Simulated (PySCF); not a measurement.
C₃H₇BO₂, SMILES B1(OC[C@H]1O)C. The structure is a stationary point at PBE-D3(BJ)/def2-SVP. The structure was generated by enumeration; whether it is a known compound was not checked. Other conformers were not sampled.

Computed equilibrium geometry at PBE-D3(BJ)/def2-SVP (PySCF confirms it by a frequency run) as Cartesian coordinates in Å (one conformer of several):
```xyz
13

C      2.1827    -0.4005     0.2305
B      0.7366     0.1462     0.0323
O      0.3431     1.1745    -0.8047
C     -1.0701     0.9249    -0.5103
C     -0.7516    -0.1588     0.5620
O     -1.2438    -1.4684     0.3768
H      2.9387     0.1390    -0.3734
H      2.2111    -1.4779    -0.0421
H      2.4777    -0.3547     1.3006
H     -1.5882     0.5112    -1.4009
H     -1.5712     1.8601    -0.1776
H     -0.9379     0.2347     1.5915
H     -2.1729    -1.4858     0.6710
```
Charge 0, spin multiplicity 1.
